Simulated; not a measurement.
Reactions of `N=CBN`.

Program: an electronic-structure code. Geometries: PBE0-D4/def2-TZVP. ΔE: electronic, gas phase. CCSD(T)/CBS adds triple-zeta CCSD(T) − MP2 to the extrapolated MP2 energy (def2 sets, frozen cores). This one scheme is used for every species. DFT in def2-TZVPP. B3LYP here is the variant with VWN-RPA as its local correlation; programs differ in this. For Se outer-core shells are correlated without core-valence functions, which leaves a few kJ/mol of doubt a bond. Scalar relativity is left out up to krypton. Each species was taken in one conformer, which may not be the lowest.

| reaction | B3LYP-D4 (kcal/mol) | B2PLYP (kcal/mol) | PBE-D4 (kcal/mol) | r2SCAN-D4 (kcal/mol) | CCSD(T)/CBS(def2) (kcal/mol) |
| --- | --- | --- | --- | --- | --- |
| `N=CBN` + CH₃NH₂ → `CNBN` + `C=N` | -22.3 | -22.2 | -21.2 | -22.2 | -21.6 |
| `N=CBN` + `BC` → `BCBN` + `C=N` | -1.8 | -1.8 | -2.6 | -2.5 | -2.5 |
| `N=CBN` + `[SiH3][SeH]` → `NB[SiH2][SeH]` + `C=N` | 3.7 | 4.5 | 2.1 | 3.5 | 3.7 |
| `N=CBN` + `CC(O)F` → `CC(F)OC=N` + `BN` | 1.8 | 2.2 | 1.8 | 0.9 | 3.7 |

Largest T1 diagnostic: 0.013, for `N=CBN`.

Wall times of runs on species here (5 to 12 atoms): PBE-D4/def2-TZVPP single point (11 runs), 0.7 to 11 s each; CCSD(T)/def2-TZVPP single point (11 runs), 2.1 s to 5.1 min each. They ran on 2 to 4 threads of Arm Neoverse V1 or Intel Xeon at 2.5 GHz (where recorded). Some hosts were shared, so the times are rough. The program was a development build.
